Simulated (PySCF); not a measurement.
**Distorted geometries of [WO3(CN)]−**

[WO3(CN)]− (singlet). PySCF 2.14.0, RKS r2SCAN, W def2-SVP with ECP60, O def2-SVP, C def2-SVP, N def2-SVP; non-relativistic Hamiltonian with scalar-relativistic core potentials where named; density fitting; no spin-orbit coupling. Relaxed geometry:

```xyz
6

W     0.0000   -0.0360   -0.2452
O     1.4409    0.1698   -1.2183
O     0.0000    1.0713    1.1119
O    -1.4409    0.1698   -1.2183
C     0.0000   -2.0469    0.5332
N     0.0000   -3.1378    0.9546
```

Problem. Order these distorted geometries by energy above the relaxed one, lowest first.
A.
```xyz
6

W    -0.0142   -0.0541   -0.2480
O     1.4531    0.1955   -1.2223
O     0.0223    1.0528    1.1356
O    -1.4623    0.2090   -1.2087
C     0.0044   -2.0384    0.5368
N    -0.0033   -3.1747    0.9244
```
B.
```xyz
6

W     0.0140   -0.0279   -0.2498
O     1.4226    0.1439   -1.2013
O    -0.0001    1.1463    1.1282
O    -1.4741    0.1751   -1.2209
C     0.0172   -2.0769    0.5396
N     0.0204   -3.1704    0.9221
```
C.
```xyz
6

W     0.0392   -0.0911   -0.2260
O     1.4750    0.1625   -1.3555
O     0.0483    1.0599    1.0926
O    -1.5226    0.1580   -1.0808
C     0.0046   -1.9460    0.4800
N    -0.0447   -3.1531    1.0076
```

Solution. A (0.10 eV), B (0.17 eV), C (1.43 eV).

Problem. Which forces (eV/Å) act in the one that lies 0.17 eV up?

Solution. 
```
W   -3.29  1.13  2.42
O    1.54  0.26 -1.14
O    0.20 -1.64 -1.83
O    1.54 -0.27  0.74
C    0.00  1.74 -0.65
N    0.01 -1.22  0.45
```
Forces carry noise of the integration grid, about 0.01 to 0.03 eV/Å.

No frequency check is given that shows the relaxed geometry to be a minimum.

Run times: 4 timed runs behind this (inputs of 6 atoms) needed 3.6 to 98 s of wall time each, on 2 threads of AMD EPYC 9R45 (Zen 5). The hosts were shared, so the times are rough.
